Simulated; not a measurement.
Gas-phase electronic energies from the program, PBE0-D4/def2-TZVP geometries. CCSD(T)/CBS adds triple-zeta CCSD(T) − MP2 to the extrapolated MP2 energy (def2 sets, frozen cores). This one scheme is used for every species. Functionals use def2-TZVPP. B3LYP here is the variant with VWN-RPA as its local correlation; programs differ in this. One conformer a species, not always the lowest.

Consider the formal exchange of groups at a B–C bond: `CCBBO` + SiH₄ → `OBB[SiH3]` + ethane.

`CCBBO`:

Z-matrix (Å, degrees):
```
C
C 1 1.523
H 1 1.093 2 112.3
H 1 1.093 2 111.2 3 -120.5
H 1 1.093 2 111.2 3 120.3
B 2 1.561 1 118.5 3 177.3
H 2 1.104 1 110.4 3 57.6
H 2 1.099 1 111.2 3 -55.4
B 6 1.683 2 125.2 1 -11.1
H 6 1.207 2 115.8 1 174.6
O 9 1.360 6 128.3 2 94.9
H 9 1.210 6 118.2 2 -85.6
H 11 0.960 9 114.1 6 -0.3
```

SiH₄:

```xyz
5

Si    0.000    0.000    0.000
H    -1.084    0.665    0.766
H     0.944   -0.651    0.943
H     0.726    1.011   -0.809
H    -0.587   -1.025   -0.899
```

`OBB[SiH3]`:

Z-matrix (Å, degrees):
```
Si
B 1 2.012
H 1 1.490 2 112.9
H 1 1.489 2 114.8 3 124.5
H 1 1.495 2 105.2 3 -117.3
B 2 1.661 1 123.2 3 -135.9
H 2 1.200 1 115.6 3 40.7
O 6 1.357 2 124.6 1 -88.2
H 6 1.215 2 116.4 1 90.0
H 8 0.960 6 113.4 2 178.6
```

`CC`:

Cartesian coordinates in Å:
```
C -0.056 0.566 -0.503
C 0.056 -0.566 0.503
H 0.057 0.201 -1.527
H -1.026 1.064 -0.438
H 0.714 1.324 -0.339
H -0.057 -0.201 1.527
H 1.026 -1.064 0.438
H -0.714 -1.323 0.339
```

| level | ΔE (kJ/mol) | difference from CCSD(T)/CBS |
| --- | --- | --- |
| PBE-D4 | -2.4 | -6.1 |
| r2SCAN-D4 | 0.5 | -3.2 |
| PBE0-D4 | -0.9 | -4.6 |
| B3LYP-D4 | 2.8 | -0.9 |
| ωB97X-V | 4.2 | 0.5 |
| ωB97M-V | 7.6 | 3.9 |
| B2PLYP | 3.5 | -0.2 |
| PBE | -4.0 | -7.7 |
| r2SCAN | -0.2 | -3.9 |
| PBE0 | -2.4 | -6.1 |
| B3LYP | 0.4 | -3.3 |
| HF/def2-TZVPP | 3.2 | -0.5 |
| MP2/def2-TZVPP | 9.0 | 5.3 |
| SCS-MP2/def2-TZVPP | 8.3 | 4.6 |
| CCSD/def2-TZVPP | 3.8 | 0.1 |
| CCSD(T)/def2-TZVPP | 4.2 | 0.5 |
| HF/def2-QZVPP | 3.6 | -0.1 |
| MP2/def2-QZVPP | 8.8 | 5.1 |
| SCS-MP2/def2-QZVPP | 8.0 | 4.3 |
| HF/CBS(def2) | 3.7 | 0.0 |
| MP2/CBS(def2) | 8.4 | 4.7 |
| CCSD/CBS(def2) | 3.2 | -0.5 |
| CCSD(T)/CBS | 3.7 | 0 |

Largest T1 diagnostic among the species: 0.014.

CCSD(T)/CBS has its own doubt, a few kJ/mol and more with outer-core shells, so smaller differences from it don't rank the levels.

Wall-clock times of runs on species here (5 to 13 atoms): PBE0-D4/def2-TZVPP single point (4 runs), 0.45 to 3.1 s each on 2 to 4 threads; B97M-V/def2-TZVPP single point (3 runs), 1.8 to 13 s each on 2 threads; r2SCAN-D4/def2-TZVPP single point (4 runs), 1.1 to 6 s each on 2 to 4 threads; PBE0-D4/def2-TZVP vibrational analysis (3 runs), 9 s to 2.2 min each on 2 threads; PBE0-D4/def2-TZVP relaxation (4 runs), 2 s to 1.9 min each on 2 to 4 threads; CCSD(T)/def2-QZVPP single point (2 runs), 12 s to 4.8 min each on 2 threads. The processor was Arm Neoverse V1 (where recorded). Some hosts were shared, and the program was a development build.
